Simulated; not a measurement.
The same ligand exchange along the group B, Ga, In.

Calculated with an electronic-structure code (gas phase, PBE0-D4/def2-TZVP geometries, no zero-point term in ΔE). CBS: MP2 limit from def2 TZ/QZ plus the TZ coupled-cluster correction, frozen cores. Functionals use def2-TZVPP. Elements past krypton have def2 core potentials. For Ga, In outer-core shells are correlated without core-valence functions, which leaves a few kJ/mol of doubt a bond. Scalar relativity is left out up to krypton. One conformer a species, not always the lowest. Close contacts that the SMILES don't draw, and that count in the energies: Ga···O 2.21 Å in `OC[CH2][GaH2]`; In···O 2.48 Å in `OC[CH2][InH2]`.

| reaction | CCSD(T)/CBS(def2) (eV) |
| --- | --- |
| `BCCO` + CH₃NH₂ → `BNC` + `CCO` | -1.64 |
| `OC[CH2][GaH2]` + CH₃NH₂ → `C[NH][GaH2]` + `CCO` | -0.46 |
| `OC[CH2][InH2]` + CH₃NH₂ → `C[NH][InH2]` + `CCO` | ? |

Fill in the missing values. (An estimate is asked.)

The calculation gave: `OC[CH2][InH2]` + CH₃NH₂ → `C[NH][InH2]` + `CCO`: -0.23 eV.

Largest T1 diagnostic: 0.016, for `C[NH][InH2]`.

Wall times of runs on species here (7 to 11 atoms): PBE0-D4/def2-TZVPP single point (8 runs), 0.85 to 3 s each; PBE0-D4/def2-TZVP vibrational analysis (8 runs), 25 s to 2.3 min each. They ran on 2 to 4 threads of various Arm Neoverse and Intel Xeon processors (where recorded). Some hosts were shared, and the program was a development build.
